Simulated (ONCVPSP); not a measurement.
## Ac, ONCV: configuration errors across variants

- Element: actinium
- Generator: ONCVPSP 4.0.1
- Type: optimised norm-conserving Vanderbilt (ONCV)
- Functional: PBE
- Relativity: scalar-relativistic
- Frozen core: [Xe] 4f14 5d10
- Valence charge: 11
- Reference configuration: 6s2 6p6 6d1 7s2
- Partial waves: 6s+7s: rc 2.95 bohr, ncon 5, nbas 8, qcut 5 1/bohr, 2 projectors; 6p: rc 2.70 bohr, ncon 3, nbas 7, qcut 4.7 1/bohr, 3 projectors, debl 3.2 Ha; 6d: rc 4.00 bohr, ncon 4, nbas 9, qcut 4.3 1/bohr, 2 projectors, debl 1.6 Ha; f scattering state at 0.37 Ha: rc 2.70 bohr, ncon 3, nbas 6, qcut 3.6 1/bohr, local
- Local potential: the f channel
- Core correction: Teter function, fcfact 2.75, rcfact 1.75

In the f channel the program set the typed energies aside and used 0.001 Ha.

All-electron excitation energies from the reference (eV): (1) 6s2 6p6 6d1 7s1 6.260; (2) 6s2 6p6 6d1 7s0 17.510; (3) 6s2 6p6 6d2 7s0 7.562.

A true bound ghost makes a file unfit for plane-wave use even where its test errors are small: the radial tests pick states by their node count and pass the ghost by.

Errors AE − PS in meV (a dash: test not solved or not reliable):

```tsv
change	(1)	(2)	(3)	bound ghosts	GHOST(+) flags above zero
base	-8.1	-53	-43	s	p, d
p: debl 0.85	-8.1	-54	-42	s	d
p: debl 2	-8.1	-54	-42	s	p, d
p: debl 4.7	-8.5	-59	-43	s	p, d
```

Task: Give the same row for: p: debl 1.15.

Result: -8.1, -54, -42; bound ghosts: s; GHOST(+) flags above zero: p, d.

Run times: 5 timed runs behind this needed 5.3 to 5.9 s of wall time each (median 5.5 s), on one thread (processor not recorded).
